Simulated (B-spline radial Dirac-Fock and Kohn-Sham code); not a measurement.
# At³⁹⁺: L2-M23M23 lines in intermediate coupling

System: the At³⁹⁺ ion, configuration [Kr] 4d10.

The run's input, task.json:

```json
{"items": [{
  "Z": 85,
  "q": 39,
  "cfg": [[1, 0, 2], [2, 0, 2], [2, 1, 6], [3, 0, 2], [3, 1, 6], [3, 2, 10], [4, 0, 2], [4, 1, 6], [4, 2, 10]],
  "A": 210,
  "rrms": 5.5391,
  "do": ["binding", "quiet", "double"]
}]}
```

Launch: `python xray_run.py task.json out`

Calculated with a radial atomic solver, using ΔSCF Dirac-Fock with Breit, self-energy and vacuum polarisation, finite nucleus, configuration average. The two-hole levels come from diagonalising the Coulomb interaction among the jj configurations; intensities are independent-particle Coulomb rates. Kinetic energies are from the vacuum level. Correlation energy is missing from these numbers.

```tsv
kinetic energy (eV)	J	leading jj holes (weight)	leading LS term (weight)
6989.0	0	M2M2 (1.00)	³P0 (0.65)
7593.4	2	M2M3 (1.00)	¹D2 (0.68)
7604.9	1	M2M3 (1.00)	³P1 (1.00)
8175.9	0	M3M3 (1.00)	¹S0 (0.65)
8198.5	2	M3M3 (1.00)	³P2 (0.68)
```

The intensity is shared as follows: 7593.4 eV 49.3 %, 6989.0 eV 26.8 %, 7604.9 eV 22.8 %, 8175.9 eV 0.7 %, 8198.5 eV 0.5 %.

The strongest line, by its leading LS label ¹D2, lies at 7593.4 eV. The mean weight of the leading component is 1.00 in jj and 0.73 in LS coupling, so jj labels describe these levels better.
